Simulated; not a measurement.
The aim was a calculation of C4H12O4Si, triplet, at the geometry of the source list (a higher spin typed on purpose: for a closed-shell molecule this is an excited state) with HF/STO-3G.

Input for the program:
Input:
```yaml
crystal:
  periodic: [false, false, false]
  atoms:
    - {symbol: C, position_ang: [0.20530000, -2.14030000, -1.65950000]}
    - {symbol: O, position_ang: [-0.13920000, -0.80120000, -1.40670000]}
    - {symbol: Si, position_ang: [-0.00000000, -0.00000000, -0.00000000]}
    - {symbol: O, position_ang: [-0.55880000, 1.50200000, -0.26790000]}
    - {symbol: C, position_ang: [-1.81970000, 1.86160000, -0.77450000]}
    - {symbol: O, position_ang: [-0.81520000, -0.86670000, 1.10650000]}
    - {symbol: C, position_ang: [-0.96380000, -0.57460000, 2.47340000]}
    - {symbol: O, position_ang: [1.51320000, 0.16590000, 0.56810000]}
    - {symbol: C, position_ang: [2.57820000, 0.85330000, -0.03940000]}
    - {symbol: H, position_ang: [-0.46970000, -2.81170000, -1.12730000]}
    - {symbol: H, position_ang: [1.22910000, -2.34600000, -1.34090000]}
    - {symbol: H, position_ang: [0.11580000, -2.30260000, -2.73410000]}
    - {symbol: H, position_ang: [-1.90830000, 2.94520000, -0.68950000]}
    - {symbol: H, position_ang: [-2.61910000, 1.38200000, -0.20640000]}
    - {symbol: H, position_ang: [-1.90580000, 1.56530000, -1.82070000]}
    - {symbol: H, position_ang: [-0.00850000, -0.68020000, 2.98910000]}
    - {symbol: H, position_ang: [-1.32990000, 0.44390000, 2.61660000]}
    - {symbol: H, position_ang: [-1.68400000, -1.28430000, 2.88200000]}
    - {symbol: H, position_ang: [2.72000000, 0.52010000, -1.06930000]}
    - {symbol: H, position_ang: [2.38410000, 1.92660000, -0.04100000]}
    - {symbol: H, position_ang: [3.47650000, 0.64170000, 0.54170000]}
basis:
  gaussian:
    orbitals: STO-3G
hamiltonian:
  xc: hf
```

The log (banner, timings and long lists left out):

```
Functional definition: HF
851 factors; integrals over basis functions are off by at most 2.9e-5 eV
mean field evaluation 1: about -20068.2480 eV, gradient 3.7e1 eV
mean field evaluation 2: about -20068.6971 eV, gradient 3.7e1 eV
mean field evaluation 4: about -20073.3363 eV, gradient 1.8e0 eV
mean field evaluation 8: about -20073.3488 eV, gradient 1.5e-4 eV
mean field -20073.34876962 eV, -737.6819610789 hartree, gradient 1.6e-5 eV, S^2 0.000000; 0 other end points of the search recorded, 0 dependent functions left out
reference -20073.34876962 eV, -737.6819610789 hartree; 41, 41 occupied and 20, 20 virtual orbitals, 851 factors
Total energy: -20073.34876962 eV, -737.6819610789 hartree
```

Problem. Diagnose this run.

Solution. The magnetization block was left out for an open shell. The run ends without an error, but with the wrong result: -737.68196 Eh against -737.34744 Eh for the correct input (-209.9 kcal/mol). Signs: <S^2> 0.00 in place of 2.01. Mend: spin_polarized with the unpaired electrons.
```diff
   xc: hf
+magnetization: {spin_polarized: true, initial_magnetization: 2}
```
